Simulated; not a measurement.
Someone proposes this structure and relaxes it. [SiH2F3]−, start shape: square pyramidal, F at the apex, trans F/H, F/H.

```xyz
6

Si    -0.0442    -0.0442    -0.0680
F     -0.0442    -0.0442     1.6845
F      1.6700    -0.0442    -0.4323
F     -0.0442     1.6700    -0.4323
H     -1.4931    -0.0442    -0.3759
H     -0.0442    -1.4931    -0.3759
```
Charge -1, spin multiplicity 1.

Task: Describe the outcome of relaxing it with PBE0-D3(BJ)/def2-TZVPD, restricted.

Result: After 6 energy evaluations the energy has fallen by 8.25 kcal/mol and the intended bonds are there, in a shape that is square pyramidal, F at the apex, trans F/H, F/H. The end point (Cs): first-order saddle, 215i cm⁻¹. The lowest imaginary mode moves mainly H6, H5. The symmetry of the start probably held the run here.
Followed downhill from there, the structure relaxes by a further 2.97 kcal/mol and now the bonds are those of the previous point, in a shape that is trigonal bipyramidal, trans F/H (now against before: sorted bond angles differing by up to 35°). The end point (Cs): minimum.

Final geometry:
Bonds (Å): Si1–F2 1.653, Si1–F3 1.693, Si1–F4 1.653, Si1–H5 1.547, Si1–H6 1.518; angles (°): F2–Si1–F3 89.1, F2–Si1–F4 120.6, F2–Si1–H5 89.4, F2–Si1–H6 119.7, F3–Si1–F4 89.1, F3–Si1–H5 177.0, F3–Si1–H6 88.7, F4–Si1–H5 89.4, F4–Si1–H6 119.6, H5–Si1–H6 94.2.

Another start of this set ends 5.49 kcal/mol lower at this level (trigonal bipyramidal, trans F/F; that end against this one: F–Si 1.64/1.71 against 1.65/1.69 Å; H–Si 1.50 against 1.52/1.55 Å; sorted bond angles differing by up to 60°; C2v). Bonds are judged by distance (1.2 times the sum of covalent radii, 1.32 for bridging hydrogen, 1.5 where pieces are held stiffly; atoms across a flat four-ring of two O, N, S or halogen bridges, and doubly bridged s-block atoms, are not joined).
